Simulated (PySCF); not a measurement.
CH7InO2, neutral, multiplicity 1. Atoms are numbered in the order given.

```xyz
11

In    -0.7023    -0.0399    -0.2348
H     -1.4952    -0.9139     1.0310
H     -0.8616    -0.1448    -1.9596
O      0.1051     1.7026     0.4783
H      0.3381     2.3076    -0.2390
C      2.3967    -0.3672     0.8934
O      1.4695    -1.0223     0.0167
H      2.3913    -0.8273     1.8954
H      2.0394     0.6696     0.9698
H      3.4149    -0.3994     0.4725
H      1.6110    -1.9778     0.0173
```

Geometry optimised at B3LYP-D3(BJ)/def2-SVP. The def2 effective core potentials stand for the cores of In; spin–orbit coupling is left out.

All values below come from TDA-PBE0/def2-SVPD run with PySCF.

Vertical excitations. The molecule is in vacuum.

Computed excitation energies, oscillator strengths and character:
```tsv
state	energy (eV)	λ (nm)	f	main pairs
S1	5.94	209	0.003	HOMO→LUMO 70 %, HOMO−1→LUMO 21 %
S2	6.16	201	0.006	HOMO−1→LUMO 57 %, HOMO→LUMO+1 24 %
S3	6.33	196	0.055	HOMO→LUMO+1 39 %, HOMO−1→LUMO+1 20 %, HOMO−1→LUMO 16 %, HOMO→LUMO 13 %
S4	6.48	191	0.030	HOMO−2→LUMO 93 %
S5	6.72	185	0.046	HOMO−1→LUMO+1 59 %, HOMO→LUMO+1 21 %
S6	7.02	177	0.017	HOMO→LUMO+2 68 %, HOMO−1→LUMO+2 18 %
S7	7.17	173	0.032	HOMO−2→LUMO+1 53 %, HOMO→LUMO+3 34 %
S8	7.22	172	0.107	HOMO−1→LUMO+3 27 %, HOMO−1→LUMO+2 26 %, HOMO→LUMO+3 18 %, HOMO−2→LUMO+1 14 %
S9	7.29	170	0.017	HOMO→LUMO+3 30 %, HOMO−1→LUMO+2 20 %, HOMO−1→LUMO+3 15 %, HOMO−2→LUMO+1 14 %
S10	7.43	167	0.039	HOMO−3→LUMO 80 %
T1	5.62	221	0	HOMO→LUMO 57 %, HOMO→LUMO+1 21 %, HOMO−1→LUMO 11 %
T2	5.68	218	0	HOMO−1→LUMO 44 %, HOMO−1→LUMO+1 33 %, HOMO→LUMO+1 12 %
T3	5.81	213	0	HOMO→LUMO+1 26 %, HOMO→LUMO+2 21 %, HOMO→LUMO 17 %, HOMO−1→LUMO+2 14 %
T4	5.99	207	0	HOMO−1→LUMO 30 %, HOMO−1→LUMO+1 16 %, HOMO→LUMO 12 %, HOMO→LUMO+1 12 %
```
Triplets are in the Tamm–Dancoff approximation.
